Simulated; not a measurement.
All-electron atom: Cr+ in [Ar] 3d5 (the NIST ground configuration).

All-electron calculation, scalar-relativistic Kohn-Sham, r2SCAN, spin-polarised, spherical densities, finite nucleus; open shells are filled with parallel spins first; meta-GGA in the generalised Kohn-Sham scheme; Fermi nuclear charge, rms radius 3.6452 fm. Program: a radial shooting solver on a logarithmic mesh with Libxc functionals.

Energy parts (eV):
| part | energy |
|---|---|
| total | -28590.701 |
| kinetic | 28881.537 |
| electron-nucleus | -68089.847 |
| Hartree | 11950.325 |
| exchange-correlation | -1332.716 |

Orbitals (lengths in bohr, moments of r in powers of bohr):
orbital,occ.,eigenvalue (eV),<r^4>
1s down,1,-5908.693,0.00007615
1s up,1,-5908.640,0.00007615
2s up,1,-681.5596,0.01803
2s down,1,-679.4522,0.01782
2p up,3,-572.2036,0.01421
2p down,3,-570.5989,0.01400
3s up,1,-84.9895,1.455
3s down,1,-79.2214,1.479
3p up,3,-55.3256,2.180
3p down,3,-49.5294,2.226
3d up,5,-10.9993,17.15

The highest occupied level is 3d up at -10.999 eV. The spin density at the nucleus is -1.211 e/bohr^3 (1s 0.040, 2s -2.140, 3s 0.889). The density falls to 0.001 e/bohr^3 at r = 3.52 bohr. For comparison, the ionisation energy in NIST's Atomic Spectra Database is 16.486 eV (measured). In exact Kohn-Sham theory the highest level is minus the ionisation energy, but local and semilocal functionals leave it too shallow, through self-interaction and a potential that decays too fast; potentials with the right tail come closer. Summed over all electrons, <r^2> = 21.75 bohr^2, which gives a Langevin (diamagnetic) susceptibility term of -17.2 x 10^-6 cm^3/mol. Spin moment in Bohr magnetons: 5.

Cost: the calculation behind this took 0.15 s on one thread (processor not recorded).
